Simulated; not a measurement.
Someone proposes this structure and relaxes it. C5H4S (intended: SMILES C=C1C=C1C=S), torsions set: C2-C4-C5-S6 = -120 deg.

```xyz
10

C     -1.7654    -0.8507    -0.4053
C     -0.7657     0.0023    -0.2490
C     -0.2413     1.3228    -0.2821
C      0.5893     0.2813     0.0784
C      1.9054    -0.1902     0.4943
S      2.5741     0.3614     1.8778
H     -1.6093    -1.9055    -0.2243
H     -2.7385    -0.4937    -0.7139
H     -0.3880     2.3791    -0.4608
H      2.4393    -0.9066    -0.1150
```
Charge 0, spin multiplicity 1.

What does the optimisation end at, by PBE0-D3(BJ)/def2-TZVP, restricted?

After 16 energy evaluations the energy has fallen by 6.77 kcal/mol and the intended bonds are there. The end point (Cs): minimum. The set torsions now read -180°.

Final geometry:
```xyz
10

C     -1.7539    -0.8605    -0.5974
C     -0.7711    -0.0380    -0.2524
C     -0.2580     1.2693    -0.0455
C      0.5684     0.2596     0.1931
C      1.8668    -0.1643     0.6029
S      3.0630     0.8443     1.0265
H     -1.6138    -1.9332    -0.5845
H     -2.7177    -0.4720    -0.8991
H     -0.4072     2.3379    -0.0622
H      2.0234    -1.2429     0.6185
```

Another start of this set ends 1.26 kcal/mol lower at this level (same bonds; that end against this one: another conformation or arrangement; Cs). Bonds are judged by distance (1.2 times the sum of covalent radii, 1.32 for bridging hydrogen, 1.5 where pieces are held stiffly; atoms across a flat four-ring of two O, N, S or halogen bridges, and doubly bridged s-block atoms, are not joined).
